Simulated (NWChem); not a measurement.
System: C2H3NO2Si; SMILES C1=N[Si@@H](O1)C=O

```xyz
9

O      0.0879     2.6893     0.0533
C     -0.1339     1.5906     0.5281
Si     0.0069    -0.0108    -0.5458
N      1.1931    -1.1978     0.0885
C      0.1211    -1.8584     0.4128
O     -1.0822    -1.2858     0.0468
H     -0.3861     1.4605     1.6287
H     -0.0911     0.2785    -2.0097
H      0.0595    -2.8249     0.9572
```
Atoms are numbered in this order, from 1.

Program: NWChem. Coordinates come from a PBE-D3(BJ)/def2-SVP optimisation. Level SCAN/def2-SVP: energy and gradient on several grids; changes count from the extra-fine grid, which is no exact limit either.

```tsv
grid	size of the energy change (μHa)	largest change of a gradient component (μHa/bohr)	time, medium = 1 (rough)
xcoarse	20000	6000	about 1
coarse	3000	7000	about 1
medium	10000	1000	about 1
fine	2000	700	about 1
xfine	< 10	< 30	2
```
